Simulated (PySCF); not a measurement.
First hyperpolarisability: SMILES c1nc(-c2ccc3cccc-3cc2)ncn1, C13H9N3

Geometry:
```json
{"atom": "C1", "x (Å)": "-4.355", "y (Å)": "-0.243", "z (Å)": "0.273"}
{"atom": "C2", "x (Å)": "-3.470", "y (Å)": "-1.259", "z (Å)": "0.628"}
{"atom": "C3", "x (Å)": "-2.166", "y (Å)": "-0.819", "z (Å)": "0.406"}
{"atom": "C4", "x (Å)": "-1.008", "y (Å)": "-1.541", "z (Å)": "0.637"}
{"atom": "C5", "x (Å)": "0.307", "y (Å)": "-1.161", "z (Å)": "0.437"}
{"atom": "C6", "x (Å)": "0.814", "y (Å)": "0.047", "z (Å)": "-0.051"}
{"atom": "C7", "x (Å)": "2.279", "y (Å)": "0.130", "z (Å)": "-0.144"}
{"atom": "N8", "x (Å)": "2.832", "y (Å)": "1.263", "z (Å)": "-0.587"}
{"atom": "C9", "x (Å)": "4.146", "y (Å)": "1.278", "z (Å)": "-0.646"}
{"atom": "N10", "x (Å)": "4.946", "y (Å)": "0.278", "z (Å)": "-0.310"}
{"atom": "C11", "x (Å)": "4.309", "y (Å)": "-0.802", "z (Å)": "0.116"}
{"atom": "N12", "x (Å)": "3.005", "y (Å)": "-0.932", "z (Å)": "0.220"}
{"atom": "C13", "x (Å)": "0.117", "y (Å)": "1.187", "z (Å)": "-0.463"}
{"atom": "C14", "x (Å)": "-1.246", "y (Å)": "1.416", "z (Å)": "-0.492"}
{"atom": "C15", "x (Å)": "-2.277", "y (Å)": "0.570", "z (Å)": "-0.124"}
{"atom": "C16", "x (Å)": "-3.639", "y (Å)": "0.862", "z (Å)": "-0.182"}
{"atom": "H17", "x (Å)": "-5.427", "y (Å)": "-0.302", "z (Å)": "0.340"}
{"atom": "H18", "x (Å)": "-3.743", "y (Å)": "-2.225", "z (Å)": "1.011"}
{"atom": "H19", "x (Å)": "-1.159", "y (Å)": "-2.541", "z (Å)": "1.029"}
{"atom": "H20", "x (Å)": "1.064", "y (Å)": "-1.892", "z (Å)": "0.688"}
{"atom": "H21", "x (Å)": "4.614", "y (Å)": "2.189", "z (Å)": "-1.000"}
{"atom": "H22", "x (Å)": "4.914", "y (Å)": "-1.654", "z (Å)": "0.404"}
{"atom": "H23", "x (Å)": "0.751", "y (Å)": "1.995", "z (Å)": "-0.803"}
{"atom": "H24", "x (Å)": "-1.556", "y (Å)": "2.391", "z (Å)": "-0.853"}
{"atom": "H25", "x (Å)": "-4.062", "y (Å)": "1.789", "z (Å)": "-0.524"}
```

Method used: PySCF 2.14.0, quadratic response wB97X-D/def2-SVPD first hyperpolarisability, Taylor convention, gas phase. Geometry: GFN2-xTB.

**Question.** Give β for the processes computed.

**Answer.** In au, Taylor convention; the vector part is βᵢ = ⅓ Σⱼ (βᵢⱼⱼ + βⱼᵢⱼ + βⱼⱼᵢ):
| process | λ (nm) | β vector norm | β HRS | depolarisation ratio |
| --- | --- | --- | --- | --- |
| static β(0;0,0) | ∞ | 1904.5 | 818.0 | 4.46 |
| second harmonic β(−2ω;ω,ω) | 1907 | 2242.6 | 945.1 | 4.91 |
| Pockels β(−ω;ω,0) | 1907 | 2004.8 | – | – |
| Pockels β(−ω;ω,0) | 1340 | 2119.2 | – | – |

Second harmonics within 0.3 eV of the first excitation or beyond it are left out.

**Question.** Which lowest excitations, dipole and polarisabilities go with it?

**Answer.** S1 2.08 eV (f = 0.009); S2 3.54 eV (f = 0.090); S3 4.07 eV (f = 0.000); dipole 0.01 D; isotropic α 194.4 au static, 196.2 au at 1907 nm, 198.2 au at 1340 nm, 202.3 au at 953.5 nm.

The PySCF run behind this (25 atoms in its input) needed 4 min of wall time on 2 threads of Arm Neoverse V1, with a peak memory of 2.3 GiB. The host was shared, so the time is rough.
